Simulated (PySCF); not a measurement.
**Bond curve of AcP**

Set-up: Ac ANO-RCC-VDZP, P ANO-RCC-VDZP; spin-free X2C with a Gaussian nucleus (PySCF 2.14). Energies in eV from Ac (6d1 7s2) + P in their ground configurations at the same level. State: singlet, about 0.1 electrons in the 5f shell (Mulliken).

Curves on a restricted Hartree–Fock reference rise too fast on stretching and do not dissociate correctly.

| R (Å) | RHF-CCSD(T) | LDA | PBE |
| --- | --- | --- | --- |
| 2.174 |  | -2.424 | -1.655 |
| 2.275 | -1.453 | -3.267 | -2.539 |
| 2.376 | -2.032 | -3.739 | -3.046 |
| 2.452 | -2.278 | -3.911 | -3.243 |
| 2.528 | -2.400 | -3.966 | -3.319 |
| 2.604 | -2.425 | -3.930 | -3.304 |
| 2.705 | -2.345 | -3.777 | -3.175 |
| 2.831 | -2.133 | -3.473 | -2.898 |
| 2.983 | -1.814 | -3.015 | -2.468 |
| 3.185 |  | -2.346 | -1.830 |

**Question.** Put a parabola through the three lowest points of the RHF-CCSD(T) curve and estimate Re, k and ωe (reduced mass 27.26 u; 1 eV/Å² = 0.16022 mdyn/Å; ωe = 1302.8·√(k/μ) cm⁻¹).

**Answer.** Through R = 2.528, 2.604, 2.705 Å the second-order coefficient is 6.33 eV/Å², so Re ≈ 2.592 Å, k ≈ 2.03 mdyn/Å and ωe ≈ 355 cm⁻¹. A polynomial fit of higher order to the unrounded RHF-CCSD(T) energies gives Re = 2.588 Å, k = 2.19 mdyn/Å, ωe = 369 cm⁻¹; anharmonicity and rounding make the difference.

The higher-order fit for each curve: RHF-CCSD(T): Re = 2.588 Å, ωe = 369 cm⁻¹, De = 2.43 eV; LDA: Re = 2.532 Å, ωe = 393 cm⁻¹, De = 3.97 eV; PBE: Re = 2.550 Å, ωe = 385 cm⁻¹, De = 3.32 eV.

Correlated steps freeze 39 core orbitals. Correlated levels converge slowly with the basis: in double zeta they bind strong bonds too weakly, by up to about 1 eV, and carry superposition errors of some tenths. These are scalar-relativistic numbers at best; spin–orbit coupling would shift them, the dissociation energy most. Where the molecule has an RHF reference, its open-shell atoms are computed with UHF. The CCSD T1 diagnostic is raised, a sign that a single reference may not be enough here.
